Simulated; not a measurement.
Species: Og. Configuration: [Rn] 5f14 6d10 7s2 7p6 (a chosen configuration; the ground configuration is not known). Method: scalar-relativistic Kohn-Sham, PBE, spin-unpolarised, spherical densities, point nucleus; computed with a radial shooting solver on a logarithmic mesh with Libxc functionals.

Normalised radial functions P(r) = r R(r), r in bohr:

r	7p
0.0004264	0.0008
0.0006835	0.0016
0.001096	0.0033
0.001757	0.0066
0.002839	0.0131
0.004552	0.0249
0.007298	0.0446
0.0117	0.0715
0.01876	0.0915
0.03007	0.0664
0.04821	-0.0369
0.07791	-0.1224
0.1249	0.0269
0.2002	0.1556
0.321	-0.1620
0.5147	-0.0555
0.8251	0.3470
1.323	-0.1820
2.138	-0.6983
3.427	-0.4841
5.495	-0.1379
8.809	-0.0137

7p: eigenvalue -7.089 eV, 5 radial nodes at r = 0.0420, 0.119, 0.262, 0.540, 1.18 bohr, <r> = 2.70 bohr, 90 % of the charge inside 4.00 bohr.

Run time: the run behind this needed 0.21 s of wall time on one thread (processor not recorded).
